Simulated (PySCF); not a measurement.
Predicted microwave data (PySCF 2.14.0, PBE0-D3(BJ)/def2-SVP geometry optimisation, gas phase) for one isomer of C5H9NO2:

| Item | Value |
| --- | --- |
| Rotational constants | A = 4442, B = 1560, C = 1253 MHz |
| Dipole components | \|μa\| = 2.33 D, \|μb\| = 1.40 D, \|μc\| = 1.73 D |
| Inertial defect | -34.48 u·Å² |
| κ | -0.81 |

Problem. Which candidate fits, each taken in the one conformer that was computed?
A. `[CH2:1]=[CH:2][NH:3][C:4](=[O:5])[CH2:6][O:7][CH3:8]` with C1–C2–N3–C4 -179°, C2–N3–C4–O5 0°, N3–C4–C6–O7 20°, C4–C6–O7–C8 82°
B. `[CH3:1][O:2][CH2:3][C@@H:4]([C:5]#[N:6])[O:7][CH3:8]` with C1–O2–C3–C4 -173°, O2–C3–C4–C5 63°, C3–C4–O7–C8 172°
C. `[H]/[N:1]=[CH:2]\[C@H:3]1[CH2:4][CH2:5][O:6][CH2:7][O:8]1` with N1–C2–C3–C4 -121°, C2–C3–C4–C5 173°, C3–C4–C5–O6 -53°, C4–C5–O6–C7 57°, C5–O6–C7–O8 -61°
D. `[O:1]=[CH:2][N:3]1[CH2:4][CH2:5][O:6][CH2:7][CH2:8]1` with O1–C2–N3–C4 2°, C2–N3–C4–C5 124°, N3–C4–C5–O6 53°, C4–C5–O6–C7 -60°, C5–O6–C7–C8 60° (N-formylmorpholine)
E. `[O:1]=[N+:2]([O-:3])[CH:4]1[CH2:5][CH2:6][CH2:7][CH2:8]1` with O1–N2–C4–C5 73°, N2–C4–C5–C6 -94°, C4–C5–C6–C7 -39°, C5–C6–C7–C8 39°, C6–C7–C8–C4 -23°

Solution. C. It is [H]/N=C\[C@H]1CCOCO1, an asymmetric top, point group C1. The candidates at the same level (rigid rotor, commonest isotopes):

```
              SMILES  A (MHz)  B (MHz)  C (MHz)  μa (D)  μb (D)  μc (D)  Δ (u·Å²)  point group                        rotor
         O=CN1CCOCC1     4211     1577     1267    2.23    1.67    0.33    -41.68           C1               asymmetric top
 O=[N+]([O-])C1CCCC1     4057     1553     1501    3.31    0.31    1.64   -113.26           C1  near-prolate asymmetric top
    COC[C@@H](C#N)OC     3409     1230    952.7    0.70    3.40    0.46    -28.64           C1               asymmetric top
[H]/N=C\[C@H]1CCOCO1     4442     1560     1253    2.33    1.40    1.73    -34.48           C1               asymmetric top
        C=CNC(=O)COC     3091     1324     1012    1.39    2.50    0.01    -45.86           C1               asymmetric top
```

`O=[N+]([O-])C1CCCC1` has C 20 % too high; `COC[C@@H](C#N)OC` has C 24 % too low; `O=CN1CCOCC1` has A 5 % too low; `C=CNC(=O)COC` has A 30 % too low. No structure here is proved a minimum.

Run times: 5 timed runs behind this (PBE0-D3(BJ)/def2-SVP geometry optimisation; inputs of 17 atoms) needed 68 s to 3.1 min of wall time each (median 78 s), on one thread of various AMD EPYC, Arm Neoverse and Intel Xeon processors (where recorded). Some hosts were shared, so the times are rough.
